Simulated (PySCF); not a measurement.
## Levels of Rf¹⁰¹⁺ from EOM-EA-GCCSD

Reference: closed-shell Rf¹⁰²⁺, 1s2; one electron is added. Calculated with PySCF 2.14, two-component X2C-1e with screened spin-orbit coupling, an even-tempered Gaussian basis (15 s from 52 bohr⁻², ratio 2.6; 13 p from 68 bohr⁻², ratio 2.6; 6 d from 70 bohr⁻², ratio 2.8; 3 f from 2900 bohr⁻², ratio 2.8); frozen nothing; the 24 highest virtual spinors dropped; of the others 56 kept and the rest restored at second order. No Breit or QED terms. Binding energies in eV.

| level | Koopmans | second order | EOM-CCSD |
| --- | --- | --- | --- |
| 2s1/2 | 44941.2 | 44941.7 | 44941.7 |
| 2p1/2 | 44649.2 | 44650.0 | 44650.0 |
| 2p3/2 | 36757.5 | 36757.9 | 36757.9 |

Electric-dipole lines between these computed levels:

| lower | upper | ΔE (eV) | vacuum wavelength (nm) |
| --- | --- | --- | --- |
| 2s1/2 | 2p1/2 | 291.70 | 4.250 |
| 2s1/2 | 2p3/2 | 8183.8 | 0.1515 |

Only part of the computed levels is shown.
